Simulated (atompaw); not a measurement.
hydrogen (H) PAW (atompaw): all-electron and pseudo phase curves

```
Element                 : H
Generator               : atompaw 4.2.0.5
Type                    : PAW
Functional              : LDA (PW92)
Relativity              : scalar-relativistic
Frozen core             : none
Valence charge          : 1
Reference configuration : 1s0.5 (charge +0.5)
Partial waves           : 1s (bound): rc 1.10 bohr; 1s channel at 0.25 Ry: rc 1.10 bohr; 2p channel at 0.15 Ry: rc 1.10 bohr
Local potential         : troulliermartins scheme with l = 2 at 0 Ry, radius 1.00 bohr
Core correction         : none
Augmentation charge     : gaussian compensation charge, radius 0.90 bohr; PAW radius 1.10 bohr; waves and projectors: custom polynom2 7 10 vanderbiltortho
```

The phase is arctan(r·u′/u) with u = r·R(r), unwrapped; energies in Ry, scanned from -3 to 5 Ry. A pole is an energy at which the radial function vanishes at the test radius. The pseudo phase is shifted by a multiple of π to meet the all-electron one at the reference energy, and phase errors are pseudo minus all-electron; the curves can meet again beyond the range given. Levels narrower than the energy grid can be missing from the lists of poles.

Q: For each channel, where are the poles, and over which energies does the pseudopotential scatter like the atom?

A:

```csv
channel,radius (bohr),reference energy (Ry),"poles, all-electron","poles, pseudo",unbroken range about the reference energy with phases within 0.05 rad,phase error 1 Ry above the reference energy (rad)
s,1.09,-0.91,3.55,3.56,the whole range,-0.000
p,1.09,0.15,none,3.34,below 2.8,+0.002
```

Phases in the s channel:

| E (Ry) | all-electron | pseudo |
| --- | --- | --- |
| -3.00 | 0.827 | 0.827 |
| -2.52 | 0.712 | 0.712 |
| -2.04 | 0.550 | 0.550 |
| -1.56 | 0.319 | 0.319 |
| -1.08 | 0.004 | 0.004 |
| -0.60 | -0.363 | -0.363 |
| -0.12 | -0.701 | -0.701 |
| 0.36 | -0.958 | -0.958 |
| 0.84 | -1.140 | -1.140 |
| 1.32 | -1.269 | -1.269 |
| 1.80 | -1.365 | -1.364 |
| 2.28 | -1.437 | -1.437 |
| 2.76 | -1.495 | -1.495 |
| 3.24 | -1.543 | -1.543 |
| 3.72 | -1.584 | -1.584 |
| 4.20 | -1.621 | -1.620 |
| 4.68 | -1.653 | -1.653 |

Run time: the atompaw run behind this took 0.25 s of wall time on one thread (processor not recorded).
